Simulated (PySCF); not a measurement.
HCl2Si, charge +1, singlet, geometry from GFN2-xTB (a state made from the parent by changing its charge), with bond 4-2 at 2.0 times its length; B3LYP/STO-3G (PySCF).

PySCF was given this input:
```python
from pyscf import gto, scf, dft

mol = gto.Mole()
mol.atom = '''
    Cl   -1.70944889   -0.32375147    0.00340062
    Si   -0.00677117    0.59276656    0.00857423
    Cl    1.71640620   -0.28443079   -0.00953919
    H    -0.04018443    3.48796662   -0.03994113
'''
mol.basis = 'sto-3g'
mol.charge = 1
mol.verbose = 4
mol.build()

mf = dft.RKS(mol)
mf.xc = 'b3lyp'
mf.level_shift = 0.3
mf.max_cycle = 100
mf.kernel()
```

The log (banner, timings and long lists left out):

```
PySCF version 2.14.0

[INPUT] verbose = 4
[INPUT] num. atoms = 4
[INPUT] num. electrons = 48
[INPUT] charge = 1
[INPUT] spin (= nelec alpha-beta = 2S) = 0
[INPUT] symmetry False subgroup None
[INPUT] Mole.unit = angstrom
[INPUT] Symbol           X                Y                Z      unit          X                Y                Z       unit  Magmom
[INPUT]  1 Cl    -1.709448890000  -0.323751470000   0.003400620000 AA   -3.230390226042  -0.611801610725   0.006426240454 Bohr   0.0
[INPUT]  2 Si    -0.006771170000   0.592766560000   0.008574230000 AA   -0.012795656843   1.120166454201   0.016202946429 Bohr   0.0
[INPUT]  3 Cl     1.716406200000  -0.284430790000  -0.009539190000 AA    3.243537636505  -0.537496294494  -0.018026456550 Bohr   0.0
[INPUT]  4 H     -0.040184430000   3.487966620000  -0.039941130000 AA   -0.075937567172   6.591301643425  -0.075477796806 Bohr   0.0

nuclear repulsion = 181.78249270347
number of shells = 16
number of NR pGTOs = 84
number of NR cGTOs = 28
basis = sto-3g
ecp = {}

******** <class 'pyscf.dft.rks.RKS'> ********
method = RKS
initial guess = minao
damping factor = 0
level_shift factor = 0.3
DIIS = <class 'pyscf.scf.diis.CDIIS'>
diis_start_cycle = 1
diis_space = 8
diis_damp = 0
SCF conv_tol = 1e-09
SCF conv_tol_grad = None
SCF max_cycles = 100
direct_scf = True
direct_scf_tol = 1e-13
XC library pyscf.dft.libxc version 7.1.2
    S. Lehtola, C. Steigemann, M. J. T. Oliveira, and M. A. L. Marques,  SoftwareX 7, 1–5 (2018)
XC functionals = b3lyp
    P. J. Stephens, F. J. Devlin, C. F. Chabalowski, and M. J. Frisch,  J. Phys. Chem. 98, 11623 (1994)
radial grids:
    Treutler-Ahlrichs [JCP 102, 346 (1995); DOI:10.1063/1.469408] (M4) radial grids

becke partition: Becke, JCP 88, 2547 (1988); DOI:10.1063/1.454033
pruning grids: <function nwchem_prune>
grids dens level: 3
symmetrized grids: False
atomic radii adjust function: <function treutler_atomic_radii_adjust>
small_rho_cutoff = 0
Set gradient conv threshold to 3.16228e-05
Initial guess from minao.
tot grids = 66752
init E= -1196.62805524847
  HOMO = -0.110905005028844  LUMO = -0.00404102454070587  gap/eV = 2.90792
cycle= 1 E= -1196.57062192441  delta_E= 0.0574  |g|= 0.462  |ddm|= 2.53
  HOMO = -0.455983228014367  LUMO = -0.0983272271730283  gap/eV = 9.73232
cycle= 2 E= -1196.68363234542  delta_E= -0.113  |g|= 0.191  |ddm|= 1.42
  HOMO = -0.454627244395798  LUMO = -0.071825579183963  gap/eV = 10.41656
cycle= 3 E= -1196.69584865098  delta_E= -0.0122  |g|= 0.0776  |ddm|= 0.234
  HOMO = -0.449857889347801  LUMO = -0.0562568711524747  gap/eV = 10.71043
cycle= 4 E= -1196.69810991933  delta_E= -0.00226  |g|= 0.0328  |ddm|= 0.0866
  HOMO = -0.449739798282691  LUMO = -0.0565206128958317  gap/eV = 10.70004
cycle= 5 E= -1196.69855941256  delta_E= -0.000449  |g|= 0.0125  |ddm|= 0.0425
  HOMO = -0.449419505935118  LUMO = -0.0554042240123652  gap/eV = 10.72170
cycle= 6 E= -1196.69862847529  delta_E= -6.91e-05  |g|= 0.00515  |ddm|= 0.0164
  HOMO = -0.449536093610366  LUMO = -0.055668947586373  gap/eV = 10.71767
cycle= 7 E= -1196.69864109324  delta_E= -1.26e-05  |g|= 0.00221  |ddm|= 0.00702
  HOMO = -0.449528056442642  LUMO = -0.0556524945933083  gap/eV = 10.71790
cycle= 8 E= -1196.69864350485  delta_E= -2.41e-06  |g|= 0.00105  |ddm|= 0.00308
  HOMO = -0.449526436940962  LUMO = -0.0556523292343131  gap/eV = 10.71786
cycle= 9 E= -1196.69864405963  delta_E= -5.55e-07  |g|= 0.000511  |ddm|= 0.00149
  HOMO = -0.449526718769437  LUMO = -0.0556531045634743  gap/eV = 10.71785
cycle= 10 E= -1196.69864419084  delta_E= -1.31e-07  |g|= 0.000263  |ddm|= 0.000728
  HOMO = -0.449525895048237  LUMO = -0.05565214414783  gap/eV = 10.71785
cycle= 11 E= -1196.69864422479  delta_E= -3.39e-08  |g|= 0.000146  |ddm|= 0.000368
  HOMO = -0.449525660881112  LUMO = -0.0556518445009864  gap/eV = 10.71785
cycle= 12 E= -1196.69864423458  delta_E= -9.79e-09  |g|= 8.85e-05  |ddm|= 0.000193
  HOMO = -0.449525528609662  LUMO = -0.0556517014847616  gap/eV = 10.71785
cycle= 13 E= -1196.69864423792  delta_E= -3.34e-09  |g|= 5.9e-05  |ddm|= 0.000106
  HOMO = -0.449525335597821  LUMO = -0.0556515566156826  gap/eV = 10.71785
cycle= 14 E= -1196.69864423933  delta_E= -1.41e-09  |g|= 4.16e-05  |ddm|= 6.42e-05
  HOMO = -0.449525407889985  LUMO = -0.0556515478836589  gap/eV = 10.71785
cycle= 15 E= -1196.69864423999  delta_E= -6.61e-10  |g|= 3.07e-05  |ddm|= 4.01e-05
  HOMO = -0.449528378663365  LUMO = -0.355661219127071  gap/eV = 2.55426
Extra cycle  E= -1196.69864422106  delta_E= 1.89e-08  |g|= 0.000154  |ddm|= 0.000592
SCF not converged.
SCF energy = -1196.69864422106
```

Convergence was not reached.
